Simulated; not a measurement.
Consider the redistribution: `N#C[SiH2]C#N` + `[Cl][SnH2][Cl]` → `N#C[SiH2]Cl` + `N#[C][SnH2][Cl]`.

Isolated molecules relaxed with PBE0-D4/def2-TZVP; ΔE leaves out vibrations. CBS: MP2 limit from def2 TZ/QZ plus the TZ coupled-cluster correction, frozen cores. Functionals use def2-TZVPP. Elements past krypton have def2 core potentials. For Sn outer-core shells are correlated without core-valence functions, which leaves a few kJ/mol of doubt a bond.

```csv
level,ΔE (kcal/mol)
r2SCANh-D4,2.6
ωB97M-V,1.5
revPBE,3.0
BLYP,3.8
PBE0,2.4
BHLYP,2.7
CAM-B3LYP,2.4
HF/def2-TZVPP,2.3
```

Question: What does CCSD(T)/CBS give? (An estimate is asked.)

Answer: the program gave: +1.7 kcal/mol. The listed levels differ from it by 0.9, -0.2, 1.3, 2.1, 0.7, 1.0, 0.7, 0.6 kcal/mol.

Question: What do rigid-rotor, harmonic-oscillator terms from PBE0-D4/def2-TZVP frequencies (298.15 K, 1 bar) make of the CCSD(T)/CBS value? (An estimate is asked.)

Answer: Computed: ΔZPE = 0.0 kcal/mol, ΔH = +1.7 kcal/mol, ΔS = 13 J/(mol·K), ΔG = +0.8 kcal/mol.

Largest T1 diagnostic among the species: 0.014.

From BLYP to BHLYP (50 % exact exchange), in def2-TZVPP and without D4, ΔE moves by −1.1 kcal/mol. Leaving LDA and LC-ωPBE aside and taking each functional with its dispersion term where it has one, the values, not all of them listed here, spread over 2.4 kcal/mol, from PBE-QIDH to BLYP-D4. In def2-TZVPP, CCSD(T) changes the Hartree–Fock value by −2.0 kcal/mol (the triples alone add −0.1 kcal/mol) and MP2 changes it by −2.0 kcal/mol.

CCSD(T)/CBS has its own doubt, a few kJ/mol and more with outer-core shells, so smaller differences from it don't rank the levels.

Wall times of runs on species here (5 to 7 atoms): BLYP-D4/def2-TZVPP single point (4 runs), 1.3 to 1.5 s each; r2SCANh-D4/def2-TZVPP single point (4 runs), 3.1 to 3.5 s each; wB97M-V/def2-TZVPP single point (4 runs), 6 to 8 s each; PBE0-D4/def2-TZVP vibrational analysis (4 runs), 22 to 69 s each. They ran on 2 to 4 threads of Arm Neoverse V1 (where recorded). Some hosts were shared, so the times are rough. The program was a development build.
